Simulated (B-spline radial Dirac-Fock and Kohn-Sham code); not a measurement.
Dipole and non-dipole photoemission parameters of Bk⁵⁺ 5f7/2

System: the Bk⁵⁺ ion, configuration [Rn] 5f6; threshold 72.73 eV (orbital energy of the model). Method: Dirac-Hartree-Slater photoionisation with a Latter tail; cross sections with all multipoles, angular parameters from the dipole term and its interference with E2. Computed with a radial atomic solver.

Input of the calculation (task.json; shells as n, l, electrons):

```json
{"items": [{
  "Z": 97,
  "q": 5,
  "cfg": [[1, 0, 2], [2, 0, 2], [2, 1, 6], [3, 0, 2], [3, 1, 6], [3, 2, 10], [4, 0, 2], [4, 1, 6], [4, 2, 10], [4, 3, 14], [5, 0, 2], [5, 1, 6], [5, 2, 10], [5, 3, 6], [6, 0, 2], [6, 1, 6]],
  "A": 247,
  "rrms": 5.8153,
  "do": "xps",
  "hv": [71.7, 107.0, 162.0, 194.0, 249.0, 278.0, 349.0, 377.0, 404.0, 485.0, 800, 979.0, 1486.9, 1610.0, 2000, 2320.0, 2390.0, 3210.0, 3830.0, 4000, 4500.0, 6000, 7090.0, 8210.0, 8440.0, 9251.7, 9780.0, 10100.0, 12000, 15000]
}]}
```

Command: `python xray2_run.py task.json out`

For linearly polarised light dσ/dΩ = σ/(4π) [1 + β P₂(cos θ) + (δ + γ cos²θ) sin θ cos φ], with θ from the polarisation vector and φ the angle between the beam and the projection of the electron momentum on the plane normal to the polarisation.

```tsv
hν (eV)	σ (kb)	β	γ	δ
107	4900	0.409	-0.020	-0.001
162	583	1.028	-0.116	0.000
194	120	1.647	-0.378	0.033
249	31.2	-0.873	-0.471	0.163
278	55.2	-0.852	-0.081	0.073
349	?	?	?	?
377	122	-0.016	0.052	0.005
404	129	0.107	0.048	0.000
485	131	0.365	0.025	-0.005
800	78.5	0.807	-0.032	0.006
979	55.2	0.922	-0.031	0.016
1486.9	22.2	1.069	0.045	0.042
1610	18.3	1.085	0.073	0.048
2000	10.4	1.112	0.168	0.065
2320	6.88	1.118	0.252	0.078
2390	6.32	1.118	0.270	0.080
3210	2.62	1.100	0.482	0.112
3830	1.50	1.075	0.632	0.135
4000	1.30	1.067	0.670	0.142
4500	0.878	1.044	0.779	0.160
6000	0.324	0.975	1.060	0.216
7090	0.177	0.929	1.229	0.255
8210	0.102	0.886	1.378	0.295
8440	0.0920	0.878	1.406	0.303
9251.7	0.0648	0.850	1.498	0.332
9780	0.0523	0.832	1.553	0.350
10100	0.0461	0.822	1.585	0.361
12000	0.0233	0.768	1.750	0.425
15000	0.00941	0.697	1.948	0.522
```

Question: Give the values at 349 eV.

Answer: σ = 110 kb, β = -0.176, γ = 0.052, δ = 0.012.
